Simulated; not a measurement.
Consider the redistribution: `[AlH2][O][SiH2]Br` + `C#CO[SiH3]` → `[AlH2][O][SiH3]` + `C#CO[SiH2]Br`.

Program: an electronic-structure code. Geometries: PBE0-D4/def2-TZVP. ΔE: electronic, gas phase. CBS: MP2 limit from def2 TZ/QZ plus the TZ coupled-cluster correction, frozen cores. Functionals use def2-TZVPP. B3LYP here is the variant with VWN-RPA as its local correlation; programs differ in this. For Br outer-core shells are correlated without core-valence functions, which leaves a few kJ/mol of doubt a bond. Scalar relativity is left out up to krypton. One conformer a species, not always the lowest.

Task: Is it downhill or uphill in electronic energy at CCSD(T)/CBS, and by how much? (Estimate.)

Result: The calculation gave: Uphill: ΔE = +14.0 kJ/mol.

Task: What do these levels give: B3LYP, HF/def2-TZVPP, MP2/def2-TZVPP, SCS-MP2/def2-TZVPP, HF/def2-QZVPP, CCSD/CBS(def2)? (Estimate.)

Result: The calculation gave: B3LYP 14.2, HF/def2-TZVPP 16.7, MP2/def2-TZVPP 13.2, SCS-MP2/def2-TZVPP 13.2, HF/def2-QZVPP 16.8, CCSD/CBS(def2) 14.4 kJ/mol.

Largest T1 diagnostic among the species: 0.013.

In def2-TZVPP, CCSD(T) changes the Hartree–Fock value by −3.5 kJ/mol (the triples alone add −0.4 kJ/mol) and MP2 changes it by −3.5 kJ/mol.

Wall times of runs on species here (8 atoms): PBE0-D4/def2-TZVPP single point (4 runs), 0.8 to 2.8 s each; PBE0-D4/def2-TZVP vibrational analysis (3 runs), 22 s to 2.1 min each. They ran on 2 to 4 threads of various Arm Neoverse and Intel Xeon processors. The hosts were shared, so the times are rough. The program was a development build.
